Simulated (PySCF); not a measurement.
# Steps of a relaxation of ThS2

ThS2 (singlet; a saddle point, relaxed within its symmetry). PySCF 2.14.0, RKS BP86, Th Stuttgart RSC 1997 with ECP60, S def2-SVP; non-relativistic Hamiltonian with scalar-relativistic core potentials where named; density fitting; no spin-orbit coupling. Origin of the start: template. Columns: position (Å) and force (eV/Å). Energies are counted from the last step; some of the 4 steps are shown. Forces carry noise of the integration grid, about 0.01 to 0.03 eV/Å.

Run from Python with OMP_NUM_THREADS=2. Where DIIS fails, smearing, a level shift and second-order steps follow.
It took 19 s on 2 threads of Arm Neoverse V2, on a shared host, from the converged density of the start.

```xyz
3
step 0  E = 0.141 eV
Th    0.0000    0.0000    0.0000     0.00    0.00    0.00
S     0.0000    0.0000    2.3788     0.00    0.00    1.84
S     0.0000    0.0000   -2.3788     0.00    0.00   -1.84
```

```xyz
3
step 1  E = 0.004 eV
Th    0.0000    0.0000    0.0000     0.00    0.00    0.00
S     0.0000    0.0000    2.4452     0.00    0.00    0.28
S     0.0000    0.0000   -2.4452     0.00    0.00   -0.28
```

```xyz
3
step 2  E = 0.000 eV
Th    0.0000    0.0000    0.0000     0.00    0.00    0.00
S     0.0000    0.0000    2.4572     0.00    0.00    0.04
S     0.0000    0.0000   -2.4572     0.00    0.00   -0.04
```

**Question.** Where does the relaxation end?

**Answer.** It converges at step 3 in D∞h:
```xyz
3
step 3  E = 0
Th    0.0000    0.0000    0.0000
S     0.0000    0.0000    2.4590
S     0.0000    0.0000   -2.4590
```

**Question.** How did the contacts change?

**Answer.** 
```tsv
contact	start (Å)	end (Å)
Th1–S2 (S)	2.379	2.459
Th1–S3 (S)	2.379	2.459
```
